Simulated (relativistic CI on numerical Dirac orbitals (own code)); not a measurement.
## What each ingredient does to the levels of Db LXIII

Base calculation: Dirac-Coulomb-Breit CI, KLI orbitals optimised for each configuration, a model potential for QED, unscaled Slater integrals.

Configurations in the expansion (outside the closed core [Ar] 3d10): 4s2.4p6.4d7, 4s2.4p6.4d6.4f, 4s2.4p5.4d8, 4s2.4p5.4d7.4f, 4s.4p6.4d8, 4s.4p6.4d7.4f, 4s2.4p6.4d6.5s, 4s2.4p6.4d5.4f.5s, 4s2.4p6.4d6.5p, 4s2.4p5.4d7.5s, 4s2.4p6.4d6.5f, 4s2.4p6.4d5.5s.5p, 4p6.4d8.4f, 4s2.4p6.4d6.6s, 4s.4p6.4d7.5s, 4p6.4d9, 4p5.4d10, 4p5.4d9.4f, 4s2.4p6.4d5.5s2, 4s2.4p6.4d4.4f.5s2, 4s2.4p5.4d5.4f.5s2, 4s.4p6.4d5.4f.5s2, 4p6.4d8.5s, 4p5.4d9.5s, 4p5.4d8.4f.5s, 4p6.4d7.5s2, 4p6.4d6.4f.5s2, 4p5.4d8.5s2, 4p5.4d7.4f.5s2. Double excitations out of closed p, d and f shells are left out; levels of such configurations are missing from the list, as are those of other unlisted configurations, and high levels can miss mixing partners.

Variants: (1) valence Slater integrals scaled by 0.9; (2) Breit term removed; (3) only the first configuration. Shifts of the energy above 4s2.4p6.4d7 4F_9/2, in eV, for the lowest level and the first level of each name with at least 55 % of one term (blank where a level changes its place among those of its configuration and J or its character, or is not in the variant):

```json
{"Level": "4s2.4p6.4d7 4F_9/2", "Base": "0.000", "Δ(1)": "0.000", "Δ(2)": "0.000", "Δ(3)": "0.000"}
{"Level": "4s2.4p6.4d7 4F_7/2", "Base": "108.691", "Δ(1)": "+0.214", "Δ(2)": "+1.531", "Δ(3)": "-0.363"}
{"Level": "4s2.4p6.4d7 4P_5/2", "Base": "117.058", "Δ(1)": "-0.593", "Δ(2)": "+1.378", "Δ(3)": "-0.495"}
{"Level": "4s2.4p6.4d7 2H_11/2", "Base": "118.593", "Δ(1)": "-0.826", "Δ(2)": "+2.097", "Δ(3)": "+0.006"}
{"Level": "4s2.4p6.4d7 2F_7/2", "Base": "123.946", "Δ(1)": "-1.306", "Δ(2)": "+1.669", "Δ(3)": "-0.338"}
{"Level": "4s2.4p6.4d7 2D_3/2", "Base": "139.696", "Δ(1)": "-2.932", "Δ(2)": "+1.139", "Δ(3)": "-1.283"}
{"Level": "4s2.4p6.4d7 4F_5/2", "Base": "222.222", "Δ(1)": "-0.098", "Δ(2)": "+3.090", "Δ(3)": "-0.830"}
{"Level": "4s2.4p5.4d8 4G°_11/2", "Base": "412.099", "Δ(1)": "+1.218", "Δ(2)": "+2.797", "Δ(3)": ""}
```

At this charge energies of transitions that change n are usually good to better than 1 %, and those within a shell (Δn = 0) to a few per cent.

Ionisation energy from the two ground configurations alone: base 4237.25 eV; Breit term removed 4240.21 eV. The NIST ASD value (theoretical) is 4237 eV.

LS names give the leading component of a level, which can be under half, so a name can repeat, a term be missing and a line seem to break the LS rules.

Cost: 4 timed runs behind this took 0.05 to 12 s of wall time each, on one thread of Arm Neoverse V2. The hosts were shared with other jobs.
